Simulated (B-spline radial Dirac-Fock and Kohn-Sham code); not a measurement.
## Compton profile of Ac⁷¹⁺

System: actinium as Ac⁷¹⁺ in the configuration [Ne] 3s2 3p6.

Input of the calculation (task.json; shells as n, l, electrons):

```json
{"items": [{
  "Z": 89,
  "q": 71,
  "cfg": [[1, 0, 2], [2, 0, 2], [2, 1, 6], [3, 0, 2], [3, 1, 6]],
  "A": 227,
  "rrms": 5.6697,
  "do": ["scatter"],
  "s": [0.0, 0.04, 0.05, 0.06, 0.08, 0.1, 0.12, 0.16, 0.2, 0.25, 0.32, 0.41, 0.52, 0.66, 0.85, 1.08, 1.37, 1.75, 2.22, 2.83, 3.61, 4.59, 5.85],
  "pz": [0, 0.1, 0.14, 0.2, 0.28, 0.4, 0.57, 0.81, 1.1, 1.6, 2.3, 3.3, 4.6, 6.6, 9.3, 13.0, 19.0, 26.0, 38.0, 53.0, 75.0],
  "hv_scatter": [1000, 5000, 8047.8, 20000, 30000, 100000, 200000, 1000000]
}]}
```

Launch: `python xray_run.py task.json out`

Level of theory: the impulse approximation on Dirac-Fock densities; a B-spline atomic structure program. pz is in atomic units of momentum; subshell profiles are per electron, for a selection of subshells; open shells are spread over both j values by their weights.

```tsv
pz	J total	J 1s1/2	J 3s1/2	J 3p1/2	J 3p3/2
4.6	0.4397	0.00777	0.0402	0.0322	0.0347
6.6	0.3988	0.00772	0.0286	0.0304	0.0322
9.3	0.3306	0.00762	0.0155	0.0257	0.0258
13	0.2385	0.00744	0.00673	0.0167	0.0150
19	0.1433	0.00704	0.00499	0.00542	0.00411
26	0.09485	0.00645	0.00370	0.00167	0.00190
38	0.05112	0.00528	0.000773	0.00138	0.00155
53	0.02377	0.00386	0.000174	0.000767	0.000611
75	0.009434	0.00228	0.000152	0.000227	0.000125
```

Question: What is the peak value J(0), and which subshell contributes most to it?

Answer: J(0) = 0.4803. The 3p3/2 subshell gives the largest part, 30 %.

Mean momentum ⟨p⟩ by subshell (a.u.): 1s1/2 105, 2s1/2 37.6, 2p1/2 48.8, 2p3/2 40.2, 3s1/2 20.3, 3p1/2 23.9, 3p3/2 21.4.
